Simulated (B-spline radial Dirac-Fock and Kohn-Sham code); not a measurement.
## Subshell photoionisation cross sections of Hs⁶⁺ against photon energy

System: the Hs⁶⁺ ion, configuration [Rn] 5f14 6d2 (predicted ground configuration).

The run's input, task.json:

```json
{"items": [{
  "Z": 108,
  "q": 6,
  "cfg": [[1, 0, 2], [2, 0, 2], [2, 1, 6], [3, 0, 2], [3, 1, 6], [3, 2, 10], [4, 0, 2], [4, 1, 6], [4, 2, 10], [4, 3, 14], [5, 0, 2], [5, 1, 6], [5, 2, 10], [5, 3, 14], [6, 0, 2], [6, 1, 6], [6, 2, 2]],
  "A": 269,
  "rrms": 5.9666,
  "do": ["binding", "quiet", "photo", "scan"],
  "hv": [21.22, 40.81, 47.7, 100, 117.0, 148.0, 300, 400, 493.0, 660.0, 800, 2000, 2220.0, 3120.0, 15000, 58900.0]
}]}
```

Launch: `python xray_run.py task.json out`

The computed values come from a radial B-spline solver: a relativistic central-field model (Hartree-Slater potential of the initial state, Latter tail, multipole expansion of the photon field, Dirac-Fock thresholds). Values are in kb; a dash marks an energy below the computed threshold. Values for outer subshells far above threshold carry numerical ripple of a few per cent.

```tsv
hν (eV)	2p1/2	3d5/2	4d5/2	6d3/2	6d5/2
100	–	–	–	174	210
117	–	–	–	93.6	112
148	–	–	–	35.3	43.4
300	–	–	–	4.57	9.04
400	–	–	–	4.02	7.77
493	–	–	–	3.90	7.28
660	–	–	–	3.56	6.31
800	–	–	–	3.13	5.33
2000	–	–	213	1.06	1.55
2220	–	–	184	0.904	1.30
3120	–	–	104	0.494	0.688
15000	–	8.51	2.07	0.0120	0.0141
58900	1.52	0.0707	0.0214	0.000157	0.000154
```

At 58900 eV the multipoles beyond E1 give 9.8 % of 2p1/2, 36.5 % of 3d5/2, 35.5 % of 4d5/2, 32.1 % of 6d3/2, 35.2 % of 6d5/2.
